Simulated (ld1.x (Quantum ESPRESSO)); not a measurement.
**Building the TM potential for magnesium (Mg) (PBE, scalar-relativistic).**

ld1.x (Quantum ESPRESSO) 7.5 input, shortened:

```
&input
   title='Mg', zed=12., rel=1, dft='PBE', iswitch=3,
   config='[Ne] 3s2 3p0 3d-2'
 /
 &inputp
   pseudotype=2, tm=.true., lloc=2,
   nlcc=.true., rcore=0.40
 /
3
2S  1  0   2.00   0.00  0.75  0.75  0.0
2P  2  1   6.00   0.00  0.70  0.70  0.0
3D  3  2  -2.00   0.15  0.55  0.55  0.0
 &test
   configts(1)='2s2 2p6 3s2 3p0'
 /
```

Occupied shells without a wave of their own: 3s. They enter only through the test configuration that unscreens the potential, and ld1.x also counts them in the model core charge.

All-electron outer shells of the reference configuration (PBE, scalar-relativistic, ld1.x):

| shell | level (eV) | outermost node (bohr) | outermost maximum (bohr) |
| --- | --- | --- | --- |
| 1s | -1259.65 | – | 0.09 |
| 2s | -79.85 | 0.18 | 0.54 |
| 2p | -46.61 | – | 0.48 |
| 3s | -4.70 | 0.90 | 2.56 |
| 3p | -1.33 | 0.96 | 3.46 |

Does the generator finish with these settings?

Yes, a potential is produced.

Estimate the cutoffs (Ry, on a coarse ladder) from which the occupation-weighted sum of valence levels, in a spherical-Bessel basis at the reference potential, stays within 10 and 1 mRy of its value at 400 Ry.

260 Ry and over 300 Ry.

What does a ghost test show?

No extra level below or beside the all-electron valence levels (s, p, d, f tested).

Tests: 2s2 2p6 3s1 3p0; 2s2 2p6 3s0 3p0; 2s2 2p6 3s1.5 3p0; 2s1 2p6 3s2 3p0; 2s2 2p5 3s2 3p0; 2s2 2p6 3s0 3p2; 2s2 2p6 3s0 3p1. Which has the largest error in its energy relative to the reference configuration, and how large is it?

2s2 2p6 3s0 3p0, with -998 meV (all-electron minus pseudo) on +22.99 eV.

ld1.x takes every shell without a wave as core, so the model core holds the 3s electrons as well and exchange and correlation see them twice. This cancels in the reference configuration, but the file is broken for other ones, and its errors say nothing about a proper core correction.

Cost: the calculation behind this took 1.5 s (wall time) on one thread (processor not recorded).
